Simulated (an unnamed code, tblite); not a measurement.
Cost and result up the ladder for AlSi8PH16, a doped cluster cut from the lattice of silicon (Al and P 4.5 A apart) (26 atoms). Charge 0, multiplicity 1. Geometry: PBE-D4/def2-SVP.

```xyz
26

Si    2.705   -0.790    0.334
Si   -0.025   -1.194   -2.524
Si   -0.745   -2.477    1.168
P     0.041    0.999    2.195
Si   -2.577    0.769   -0.322
Si    0.694    2.370   -1.112
Al    1.009   -2.357   -0.594
Si    1.781    1.346    0.714
Si   -0.933    0.920   -2.000
Si   -1.713   -0.363    1.558
H     3.854   -0.390   -0.571
H     3.343   -1.090    1.677
H     0.920   -0.878   -3.666
H    -1.199   -1.915   -3.156
H    -0.363   -2.903    2.572
H    -2.005   -3.256    0.845
H     0.586    0.487    3.413
H    -0.464    2.257    2.649
H    -3.765   -0.046   -0.766
H    -3.076    2.123    0.126
H     1.787    2.671   -2.107
H     0.111    3.682   -0.644
H     1.638   -3.803   -0.920
H     2.569    2.355    1.519
H    -1.573    1.658   -3.155
H    -2.601   -0.174    2.767
```

The unnamed code on 2 threads of AMD EPYC 7R13 on a shared host and a share (18 GiB) of an NVIDIA H100 80GB HBM3; xTB runs through tblite on one thread. Times are rough, summed over both states, and most runs start from the orbitals of an earlier one. PBE0-D4/def2-TZVP serves as the yardstick here, not as an exact answer. The other state is a triplet.

The xTB rows come from tblite. Single mean-field runs in def2-TZVP are fitted with def2-universal-jkfit. HOMO above LUMO, or a gap near zero within one spin, warns that the state may not be the lowest or that an electron is smeared out.

xTB has no spin-polarisation term.

```
                         level  functions  vertical triplet (eV)  difference from PBE0-D4/def2-TZVP (eV)                                  remarks
PBE-D4/def2-TZVP (with forces)        466                   3.82                                   -0.35  gap within one spin near zero (triplet)
                      GFN2-xTB        106                   2.52                                   -1.65                                        –
                      GFN1-xTB        122                   2.51                                   -1.66                                        –
             PBE0-D4/def2-TZVP        466                   4.17                                    0.00                                        –
```

Q: Estimate how long each takes.

A: PBE-D4/def2-TZVP (with forces) 16 s; PBE0-D4/def2-TZVP 20 s. On shared hardware such times vary by a factor of up to 3.
